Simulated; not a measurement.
`FB(Cl)CCl` + `OC(F)(F)F` → `FB(Cl)OC(F)(F)F` + `CCl` at 700 K and 1 bar (ligand exchange at a B–C bond).

Computed with an electronic-structure code on PBE0-D4/def2-TZVP structures; ΔE is electronic, products minus reactants. CCSD(T)/CBS adds triple-zeta CCSD(T) − MP2 to the extrapolated MP2 energy (def2 sets, frozen cores). This one scheme is used for every species. Each species was taken in one conformer, which may not be the lowest.

```
          species  CCSD(T)/CBS energy (Eh)  H − E (kJ/mol)  S (J/(mol·K))
      `FB(Cl)CCl`              -1083.50421           155.8          420.2
      `OC(F)(F)F`               -413.21409           127.1          364.8
`FB(Cl)OC(F)(F)F`               -997.12510           150.6          482.5
            `CCl`               -499.63220           131.4          278.6
```

H − E and S are ideal-gas, rigid-rotor, harmonic terms from PBE0-D4/def2-TZVP, for one conformer and one mirror image of each species. 1 Eh = 2625.50 kJ/mol, R = 8.31446 J/(mol·K).

Problem. By hand: ΔE, ΔH, ΔS and ΔG.

Solution. ΔE = (-997.12510) + (-499.63220) − (-1083.50421) − (-413.21409) = -0.03900 Eh = -102.4 kJ/mol. Δ(H − E) = 150.6 + 131.4 − 155.8 − 127.1 = -0.9, so ΔH = -103.3 kJ/mol. ΔS = 482.5 + 278.6 − 420.2 − 364.8 = -23.9 J/(mol·K). ΔG = -103.3 − 700 × (-23.9)/1000 = -86.6 kJ/mol.

Problem. By hand: the equilibrium constant, and the temperature at which ΔG would vanish if ΔH and ΔS stayed fixed.

Solution. log₁₀ K = −ΔG/(RT ln 10) = 6.5. ΔG = 0 at ΔH/ΔS = 4322 K, far beyond where these terms or the molecules hold.

ΔH outweighs TΔS. A doubt of 5 kJ/mol in ΔE shifts log₁₀ K by 0.4 here. Other conformers and mirror images would add mixing entropy, several J/(mol·K) or more a flexible species. Modes under 60 cm⁻¹, often nearly free rotors, make the harmonic entropy too high. These are equilibria of isolated gas molecules and say nothing of rates. Largest T1 diagnostic: 0.012 (customary marks: 0.02 for closed shells, 0.045 for open ones).

Wall-clock times of runs on species here (5 to 8 atoms): PBE0-D4/def2-TZVP relaxation (4 runs), 6.5 to 40 s each on 2 threads, plus one NVIDIA H100 GPU for one of the runs; PBE0-D4/def2-TZVP vibrational analysis (4 runs), 16 s to 2.5 min each on 2 threads, plus one NVIDIA H100 GPU for one of the runs. They ran on AMD EPYC 7R13 or Arm Neoverse V1 (where recorded). Some hosts and some GPUs were shared, so the times are rough. The program was a development build.
